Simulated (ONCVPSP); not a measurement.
# Pseudopotential generation for tellurium (Te): ONCV, PBE, scalar-relativistic.

ONCVPSP 4.0.1 input, shortened (lines: element, Z, core and valence counts, functional; n l f; lmax; l rc ep ncon nbas qcut; lloc lpopt rc5 dvloc0; l nproj debl; icmod fcfact rcfact), PBE, scalar-relativistic:

```
  Te 52.00    8    3        4      upf
    1    0    2.00
    2    0    2.00
    2    1    6.00
    3    0    2.00
    3    1    6.00
    3    2   10.00
    4    0    2.00
    4    1    6.00
    4    2   10.00
    5    0    1.50
    5    1    4.50
    2
    0    1.40    0.00    4    7    3.80
    1    2.10    0.00    3    5    4.70
    2    1.00    0.00    3    6    8.70
    4    5    0.85    6.00
    0    2    1.10
    1    2    1.70
    2    1    2.50
    0    0.00    0.00
```

Q: Is a potential produced?

A: No. ONCVPSP 4.0.1 stopped with "test_data: must have ncon+3 <= nbas <= ncon+5, l= 1": the input breaks a rule of the program on the basis size: nbas must lie between ncon + 3 and ncon + 5.

Time and hardware: the ONCVPSP run behind this lasted 0.01 s of wall time on one thread (processor not recorded).
